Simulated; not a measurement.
All-electron atom: Cm LXXI in [Ar] 3d8.

Calculated with a radial shooting solver on a logarithmic mesh with Libxc functionals: scalar-relativistic Kohn-Sham, r2SCAN, spin-polarised, spherical densities, finite nucleus; open shells are filled with parallel spins first (spin-orbit coupling, left out, can overturn this in heavy ions); meta-GGA in the generalised Kohn-Sham scheme; Fermi nuclear charge, rms radius 5.8153 fm.

Energy parts (Ry):
part                        energy
total                  -52582.2435
kinetic                 64560.7087
electron-nucleus      -123385.4388
Hartree                  6878.6453
exchange-correlation     -636.1588

Orbitals (lengths in bohr, moments of r in powers of bohr):
| orbital | occ. | eigenvalue (Ry) | <1/r> | <r^2> | <r> |
|---|---|---|---|---|---|
| 1s up | 1 | -9839.507 | 132.6 | 0.0002316 | 0.01280 |
| 1s down | 1 | -9839.506 | 132.6 | 0.0002316 | 0.01280 |
| 2s up | 1 | -2164.755 | 31.42 | 0.003417 | 0.05353 |
| 2s down | 1 | -2163.618 | 31.43 | 0.003414 | 0.05351 |
| 2p up | 3 | -1837.412 | 25.60 | 0.003118 | 0.05042 |
| 2p down | 3 | -1836.431 | 25.62 | 0.003115 | 0.05040 |
| 3s up | 1 | -798.6158 | 11.88 | 0.02083 | 0.1349 |
| 3s down | 1 | -797.3046 | 11.87 | 0.02086 | 0.1350 |
| 3p up | 3 | -706.4635 | 10.27 | 0.02225 | 0.1386 |
| 3p down | 3 | -705.1870 | 10.26 | 0.02229 | 0.1387 |
| 3d up | 5 | -637.2822 | 9.476 | 0.01816 | 0.1252 |
| 3d down | 3 | -635.6196 | 9.468 | 0.01820 | 0.1254 |

The highest occupied level is 3d down at -8648.0 eV. The density falls to 0.001 e/bohr^3 at r = 0.48 bohr.

The run behind this needed 0.14 s of wall time on one thread (processor not recorded).
